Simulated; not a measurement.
The numbers below are computed, except where a source is named.
Valence configurations of Am II (all share [Rn]). Code: a radial shooting solver on a logarithmic mesh with Libxc functionals. Model: Dirac Kohn-Sham, LDA (Slater exchange, Perdew-Wang correlation), spin-unpolarised, spherical densities, point nucleus; open shells are shared between the two j in proportion to 2j + 1. Energies are relative to 5f7 7s1; eigenvalues in eV.

valence,E (eV),e(5f5/2),e(5f7/2),e(6d3/2),e(6d5/2),e(7p1/2)
5f7 7s1,0.000,-9.583,-8.419,-,-,-
5f6.5 6d0.5 7s1,1.220,-11.286,-10.078,-7.957,-7.337,-
5f6 7s2,1.253,-14.400,-13.140,-,-,-
5f8,1.776,-5.744,-4.677,-,-,-
5f7 6d1,2.387,-8.565,-7.408,-6.672,-6.146,-
5f6 6d1 7s1,3.025,-13.073,-11.820,-8.541,-7.864,-
5f7 7p1,4.048,-11.001,-9.832,-,-,-6.812
5f6.5 6d1 7p0.5,4.341,-11.422,-10.215,-8.139,-7.522,-6.467
5f6 7s1 7p1,5.850,-15.821,-14.556,-,-,-7.648
5f5 7s2 7p1,11.509,-21.263,-19.903,-,-,-8.451

NIST lists [Rn] 5f7 7s1 as the ground configuration; this level of theory agrees among the configurations tried. The energies are those of spherical spin-averaged densities, not of single terms.

Time and hardware: 10 timed runs behind this took 0.3 to 0.35 s of wall time each (median 0.32 s), on one thread of Arm Neoverse N1. The hosts were shared, so the times are rough.
